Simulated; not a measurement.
The input:
Input:
```yaml
crystal:
  periodic: [false, false, false]
  atoms:
    - {symbol: P, position_ang: [0.00000000, 0.00000000, 0.00000000]}
basis:
  gaussian:
    orbitals: 6-31G__.json
hamiltonian:
  xc: pbe
total_charge: 1
magnetization: {spin_polarized: true, initial_magnetization: 2}
```
The basis file holds 6-31G** in the JSON format of the Basis Set Exchange.

Task: Predict the total energy from PBE/6-31G**.

Result: -340.6949 Eh

Task: Give the number of basis functions at the level PBE/6-31G**.

Result: 19

Task: Predict the <S^2> from PBE/6-31G**.

Result: 2.002
